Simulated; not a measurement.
`[F][Al]([SH])[Br]` + `N/C=C(\N)F` → `[NH2][Al]([F])[Br]` + `N/C=C(/F)S`  (formal exchange of groups at the Al–S bond)

Calculated with an electronic-structure code (gas phase, PBE0-D4/def2-TZVP geometries, no zero-point term in ΔE). CCSD(T)/CBS adds triple-zeta CCSD(T) − MP2 to the extrapolated MP2 energy (def2 sets, frozen cores). Double bonds are as drawn, so ΔE can hold a change between cis and trans. DFT in def2-TZVPP. For Br outer-core shells are correlated without core-valence functions, which leaves a few kJ/mol of doubt a bond. Scalar relativity is left out up to krypton. Each species was taken in one conformer, which may not be the lowest.

```json
{"level": "PBE0-D4", "ΔE (kJ/mol)": "23.0", "difference from CCSD(T)/CBS": "5.6"}
{"level": "ωB97M-V", "ΔE (kJ/mol)": "18.6", "difference from CCSD(T)/CBS": "1.2"}
{"level": "B2PLYP", "ΔE (kJ/mol)": "15.6", "difference from CCSD(T)/CBS": "-1.8"}
{"level": "r2SCAN", "ΔE (kJ/mol)": "17.2", "difference from CCSD(T)/CBS": "-0.2"}
{"level": "SCS-MP2/def2-TZVPP", "ΔE (kJ/mol)": "14.9", "difference from CCSD(T)/CBS": "-2.5"}
{"level": "CCSD/def2-TZVPP", "ΔE (kJ/mol)": "20.6", "difference from CCSD(T)/CBS": "3.2"}
{"level": "HF/def2-QZVPP", "ΔE (kJ/mol)": "23.8", "difference from CCSD(T)/CBS": "6.4"}
{"level": "MP2/def2-QZVPP", "ΔE (kJ/mol)": "13.2", "difference from CCSD(T)/CBS": "-4.2"}
{"level": "SCS-MP2/def2-QZVPP", "ΔE (kJ/mol)": "13.5", "difference from CCSD(T)/CBS": "-3.9"}
{"level": "HF/CBS(def2)", "ΔE (kJ/mol)": "23.6", "difference from CCSD(T)/CBS": "6.2"}
{"level": "CCSD(T)/CBS", "ΔE (kJ/mol)": "17.4", "difference from CCSD(T)/CBS": "0"}
```

Largest T1 diagnostic among the species: 0.013.

In def2-TZVPP, CCSD(T) changes the Hartree–Fock value by −6.1 kJ/mol (the triples alone add −1.1 kJ/mol) and MP2 changes it by −10.6 kJ/mol.

CCSD(T)/CBS has its own doubt, a few kJ/mol and more with outer-core shells, so smaller differences from it don't rank the levels.

Wall-clock times of runs on species here (5 to 10 atoms): PBE0-D4/def2-TZVPP single point (4 runs), 1.5 to 30 s each on 2 to 4 threads; MP2/def2-QZVPP single point (3 runs), 12 to 41 s each on 2 to 4 threads; CCSD(T)/def2-TZVPP single point (4 runs), 61 s to 3.5 min each on 2 to 4 threads, plus one NVIDIA H100 GPU for one of the runs; PBE0-D4/def2-TZVP vibrational analysis (2 runs), 84 s to 3.3 min each on 2 threads. They ran on Arm Neoverse V1 or Arm Neoverse V2 (where recorded). Some hosts and some GPUs were shared, and the program was a development build.
